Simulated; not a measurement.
Reaction (cleavage of the Ge–Si bond): `CS[SiH2][GeH3]` + `NCS` → `NC[S][GeH3]` + `CS[SiH3]`

Isolated molecules relaxed with PBE0-D4/def2-TZVP; ΔE leaves out vibrations. CCSD(T)/CBS adds triple-zeta CCSD(T) − MP2 to the extrapolated MP2 energy (def2 sets, frozen cores). Functionals use def2-TZVPP. For Ge outer-core shells are correlated without core-valence functions, which leaves a few kJ/mol of doubt a bond. Scalar relativity is left out up to krypton. One conformer a species, not always the lowest.

`CS[SiH2][GeH3]`:

Cartesian coordinates in Å:
```
C 1.091 1.762 0.457
S -0.616 1.544 1.036
Si -1.289 0.081 -0.359
Ge -0.112 -1.980 -0.137
H 1.663 0.839 0.548
H 1.543 2.520 1.096
H 1.112 2.112 -0.575
H -1.143 0.585 -1.754
H -2.730 -0.119 -0.057
H -0.380 -2.601 1.243
H 1.405 -1.761 -0.277
H -0.544 -2.982 -1.222
```

`NCS`:

Cartesian coordinates in Å:
```
N -0.779 -0.812 0.172
C 0.259 0.166 0.401
S 1.587 0.077 -0.826
H -1.465 -0.781 0.918
H -1.260 -0.632 -0.700
H 0.746 -0.057 1.353
H -0.075 1.210 0.444
H 0.988 0.830 -1.762
```

`NC[S][GeH3]`:

Z-matrix (Å, degrees):
```
C
S 1 1.817
N 1 1.443 2 111.0
H 1 1.092 2 109.0 3 -119.6
H 1 1.098 2 104.6 3 125.2
Ge 2 2.225 1 97.4 3 48.7
H 3 1.013 1 111.3 2 -173.5
H 3 1.013 1 110.9 2 65.4
H 6 1.539 2 104.6 1 161.0
H 6 1.536 2 108.8 1 43.0
H 6 1.534 2 112.7 1 -80.4
```

`CS[SiH3]`:

Z-matrix (Å, degrees):
```
C
S 1 1.816
H 1 1.090 2 106.8
H 1 1.090 2 111.1 3 118.6
H 1 1.090 2 111.1 3 -118.6
Si 2 2.124 1 99.1 3 -180.0
H 6 1.483 2 106.4 1 179.9
H 6 1.488 2 111.1 1 60.0
H 6 1.488 2 111.1 1 -60.2
```

Q: Is it downhill or uphill in electronic energy at CCSD(T)/CBS, and by how much? (Estimate.)

A: Computed: Downhill: ΔE = -35.3 kJ/mol.

Q: What do these levels give: r2SCAN-D4, r2SCANh-D4, r2SCAN0-D4, ωB97M-V, B2PLYP, PBE, BLYP, r2SCAN0, CAM-B3LYP, LC-ωPBE, CCSD/def2-SVP, CCSD/def2-TZVPP? (An estimate is asked.)

A: Computed: r2SCAN-D4 -34.9, r2SCANh-D4 -35.2, r2SCAN0-D4 -35.9, ωB97M-V -38.9, B2PLYP -38.1, PBE -27.6, BLYP -31.2, r2SCAN0 -36.0, CAM-B3LYP -36.0, LC-ωPBE -33.4, CCSD/def2-SVP -43.5, CCSD/def2-TZVPP -37.2 kJ/mol.

Largest T1 diagnostic among the species: 0.012.

At CCSD(T), def2-SVP lies −8.5 kJ/mol from the extrapolated value and def2-TZVPP −2.3 kJ/mol. From BLYP to BHLYP (50 % exact exchange), in def2-TZVPP and without D4, ΔE moves by −7.9 kJ/mol.

Wall-clock times of runs on species here (8 to 12 atoms): LC-wPBE/def2-TZVPP single point (4 runs), 1.2 to 1.9 s each; CCSD(T)/def2-SVP single point (4 runs), 0.7 to 4.1 s each; r2SCAN0-D4/def2-TZVPP single point (4 runs), 2.2 to 3.2 s each; B97M-V/def2-TZVPP single point (4 runs), 4.4 to 6 s each; PBE0-D4/def2-TZVP relaxation (4 runs), 6.5 to 19 s each; PBE0-D4/def2-TZVP vibrational analysis (4 runs), 39 s to 1.7 min each. They ran on 2 to 4 threads of Arm Neoverse V2 or Intel Xeon 6975P-C. The hosts were shared, and the program was a development build.
